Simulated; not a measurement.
Spin states of [F5OSi2]+, started from a rough xTB geometry. Each multiplicity (1, 3) was relaxed separately from this start (or a copy with other small noise):

```xyz
8

F      2.5011    -1.3665     0.0224
Si     1.7247    -0.0961    -0.2632
F      2.5868     1.0993    -0.7574
O      0.1963    -0.0404    -0.0412
Si    -1.4817     0.0634     0.2327
F     -1.6059     1.1007     1.3501
F     -1.8957    -1.3609     0.6157
F     -2.0256     0.6005    -1.1591
```

Charge 1. Energies are electronic, without zero-point terms. Only these multiplicities were tried. The multiplicity alone is fixed; the spatial state is the one that the search reached.

What spin state does PBE/def2-TZVP (unrestricted) prefer here?

Singlet < triplet. The singlet lies lowest; the triplet follows 90.6 kcal/mol above it.

```csv
state,ΔE (kcal/mol),<S²>,point group,bonding,Hessian
singlet,0.0,0.00,C1,same bonds,very flat minimum (lowest mode 6i cm⁻¹; its symmetry is not resolved)
triplet,90.6,2.00,C1,same bonds,minimum
```

- singlet: Distances (Å): F1–Si2 1.545, Si2–F3 1.545, Si2–O4 1.541, O4–Si5 1.704, Si5–F6 1.564, Si5–F7 1.563, Si5–F8 1.564; angles (°): F1–Si2–F3 115.8, F1–Si2–O4 122.0, F3–Si2–O4 122.2, Si2–O4–Si5 178.6, O4–Si5–F6 104.8, O4–Si5–F7 105.4, O4–Si5–F8 104.9, F6–Si5–F7 113.4 (the first ones only).
- triplet: Distances (Å): F1–Si2 1.576, Si2–F3 1.607, Si2–O4 1.761, O4–Si5 1.717, Si5–F6 1.561, Si5–F7 1.577, Si5–F8 1.558; angles (°): F1–Si2–F3 114.2, F1–Si2–O4 104.1, F3–Si2–O4 90.4, Si2–O4–Si5 150.8, O4–Si5–F6 108.7, O4–Si5–F7 96.8, O4–Si5–F8 106.7, F6–Si5–F7 113.9 (the first ones only).
